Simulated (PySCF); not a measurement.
C₃H₆Cl₂OSi.
Atom-mapped SMILES: `[CH3:1][C:2]([Cl:3])([Cl:4])[SiH2:5][CH:6]=[O:7]` (hydrogens: H8, H9, H10 on C1; H11, H12 on Si5; H13 on C6)

Geometry (GFN2-xTB, Å), atoms numbered from 1 in this order:
```xyz
13
C3H6Cl2OSi angstrom
C     -1.4583    0.8549    0.0213
C     -0.8729   -0.5103   -0.2433
Cl    -1.7308   -1.2706   -1.6234
Cl    -1.1313   -1.5562    1.1933
Si     1.0132   -0.5929   -0.6135
C      1.9043    0.2596    0.8707
O      1.4256    1.1532    1.5176
H     -1.3382    1.4799   -0.8614
H     -0.9313    1.3155    0.8547
H     -2.5180    0.7878    0.2624
H      1.2943    0.1710   -1.8283
H      1.4128   -1.9931   -0.6816
H      2.9262   -0.0982    1.1138
```

Computed, not measured: TDDFT CAM-B3LYP/def2-SVPD, vertical, gas phase, core orbitals frozen in the response (PySCF 2.14.0, density-fitted response routines).

Kohn–Sham orbitals with the atoms that hold most of them (Löwdin shares over 4%, at most four atoms; ? is withheld):

```json
{"orbital": "LUMO+2", "ε (eV)": "0.89", "atoms": "Si5 26%, Cl3 14%, C6 10%, C2 9%"}
{"orbital": "LUMO+1", "ε (eV)": "0.67", "atoms": "Cl4 31%, Cl3 23%, C2 19%, Si5 10%"}
{"orbital": "LUMO", "ε (eV)": "-0.85", "atoms": "?"}
{"orbital": "HOMO", "ε (eV)": "-8.80", "atoms": "O7 46%, C6 20%, Si5 11%, H13 10%"}
{"orbital": "HOMO-1", "ε (eV)": "-9.82", "atoms": "?"}
{"orbital": "HOMO-2", "ε (eV)": "-10.12", "atoms": "Cl4 48%, Cl3 46%"}
{"orbital": "HOMO-3", "ε (eV)": "-10.72", "atoms": "Cl3 50%, Cl4 31%, C2 6%, C1 5%"}
```

(1) Which atoms hold the HOMO-1, and with what shares?

(2) Give the leading atoms of the LUMO.

(3) The HOMO–LUMO gap is 7.96 eV. Where does the response calculation put the lowest singlet, and from which orbitals?

(4) Give energy, strength and leading configuration of S1 and S2, and follow the Löwdin shares of the leading atoms from the occupied to the empty orbital.

Results:

(1) Cl4 (bonded to C) 35%; Cl3 (bonded to C) 22%; C2 (bonded to C, 2 Cl and Si) 18%; Si5 (bonded to 2 C and 2 H) 11%. By element: chlorine 58%, carbon 18% or more, silicon 11%.

(2) C6 (bonded to O, Si and H) 39%; O7 (bonded to C) 31%; Si5 (bonded to 2 C and 2 H) 14%; H13 (bonded to C) 7%.

(3) S1 is at 3.21 eV (f = 0.0005), 4.75 eV below the gap, made of HOMO→LUMO (92%). Without the coupling terms of the response equations the lowest excitation would equal the gap.

(4) 
- S1 (3.21 eV, f 0.0005), HOMO→LUMO (92%): O7 46% → 31%, C6 20% → 39%
- S2 (6.13 eV, f 0.0092), HOMO-1→LUMO (82%): Cl4 35% → at most 7%, Cl3 22% → at most 7%, C6 at most 11% → 39%, O7 at most 11% → 31%

One conformer stands for the species.

Cost: the TDDFT CAM-B3LYP/def2-SVPD run behind this (13 atoms in its input) took 51 s on one thread of Arm Neoverse V1, with a peak memory of 0.94 GiB. The host was shared with other jobs, which can slow a run.
